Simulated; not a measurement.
Reactions of CH$_{6}$SSeSi (`CS[SiH2][SeH]`).

Program: an electronic-structure code. Geometries: PBE0-D4/def2-TZVP. ΔE: electronic, gas phase. CCSD(T)/CBS adds triple-zeta CCSD(T) − MP2 to the extrapolated MP2 energy (def2 sets, frozen cores). This one scheme is used for every species. Elements past krypton have def2 core potentials. For Sb, Se outer-core shells are correlated without core-valence functions, which leaves a few kJ/mol of doubt a bond. Scalar relativity is left out up to krypton. One conformer a species, not always the lowest.

Question: Order these by ΔE at CCSD(T)/CBS, lowest first. (Best estimate.)
A. `CS[SiH2][SeH]` + `[SiH3][CH2][SbH2]` → `[SiH3]C[SiH2][SeH]` + `C[S][SbH2]`
B. `CS[SiH2][SeH]` + `C[SiH2]N` → `N[SiH2]C[SeH]` + `CS[SiH3]`
C. `CS[SiH2][SeH]` + `FBF` → `CS[SiH3]` + `FB(F)[SeH]`
D. `CS[SiH2][SeH]` + `FC1([SiH3])C[SiH2]1` → `FC1([SeH])C[SiH2]1` + `CS[SiH2][SiH3]`
E. `CS[SiH2][SeH]` + `PP` → `P[SiH2][SeH]` + `CSP`
F. `CS[SiH2][SeH]` + `N[SiH2][SiH](O)F` → `CS[SiH2][SiH2]N` + `O[SiH](F)[SeH]`
G. `CS[SiH2][SeH]` + H₂O → `O[SiH2][SeH]` + CH₃SH

Answer: G (-28.3 kJ/mol), F (-18.6 kJ/mol), A (-4.1 kJ/mol), C (+20.2 kJ/mol), E (+31.7 kJ/mol), D (+94.3 kJ/mol), B (+110.2 kJ/mol).

Largest T1 diagnostic: 0.014, for `PP`.

Wall times of runs on species here: PBE0-D4/def2-TZVP vibrational analysis (16 runs), 0.8 s to 3.4 min each. They ran on 2 to 4 threads of various Arm Neoverse and Intel Xeon processors (where recorded). Some shared hosts; development build.
